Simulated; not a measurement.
Zr6+, 34 electrons, occupied as [Ar] 3d10 4s2 4p4 (the NIST ground configuration).

Method: scalar-relativistic Kohn-Sham, RPBE, spin-polarised, spherical densities, finite nucleus; open shells are filled with parallel spins first (spin-orbit coupling, left out, can overturn this in heavy ions); Fermi nuclear charge, rms radius 4.2694 fm; computed with a radial shooting solver on a logarithmic mesh with Libxc functionals.

Energy parts (hartree):
part                       energy
total                 -3589.42938
kinetic                3691.06412
electron-nucleus      -8538.60915
Hartree                1369.78950
exchange-correlation   -111.67385

Orbitals (lengths in bohr, moments of r in powers of bohr; r(max) is where P^2 peaks):
| orbital | occ. | eigenvalue (hartree) | r(max) |
|---|---|---|---|
| 1s up | 1 | -658.2536 | 0.02414 |
| 1s down | 1 | -658.2417 | 0.02414 |
| 2s up | 1 | -93.90068 | 0.1369 |
| 2s down | 1 | -93.89391 | 0.1369 |
| 2p up | 3 | -84.06911 | 0.1095 |
| 2p down | 3 | -84.05743 | 0.1095 |
| 3s up | 1 | -17.95261 | 0.4078 |
| 3s down | 1 | -17.93958 | 0.4080 |
| 3p up | 3 | -14.74737 | 0.4019 |
| 3p down | 3 | -14.73232 | 0.4020 |
| 3d up | 5 | -9.49333 | 0.3469 |
| 3d down | 5 | -9.47637 | 0.3469 |
| 4s up | 1 | -4.84003 | 1.054 |
| 4s down | 1 | -4.72726 | 1.050 |
| 4p up | 3 | -3.95551 | 1.131 |
| 4p down | 1 | -3.84408 | 1.130 |
| 4d up | 0 | -2.63547 | 1.320 |
| 4d down | 0 | -2.53943 | 1.330 |
| 4f up | 0 | -1.49745 | 1.776 |
| 4f down | 0 | -1.43583 | 1.901 |
| 5s up | 0 | -2.05221 | 2.311 |
| 5s down | 0 | -2.01607 | 2.314 |
| 5p up | 0 | -1.75851 | 2.520 |
| 5p down | 0 | -1.72445 | 2.532 |

The highest occupied level is 4p down at -104.60 eV. Spin moment in Bohr magnetons: 2. The spin density at the nucleus is -1.1575 e/bohr^3 (1s -0.8512, 2s 0.2163, 3s 0.3117, 4s -0.8343). Summed over all electrons, <r^2> = 14.63 bohr^2, which gives a Langevin (diamagnetic) susceptibility term of -11.6 x 10^-6 cm^3/mol. The density falls to 0.001 e/bohr^3 at r = 2.65 bohr.

Run time: the calculation behind this took 0.21 s of wall time on one thread (processor not recorded).
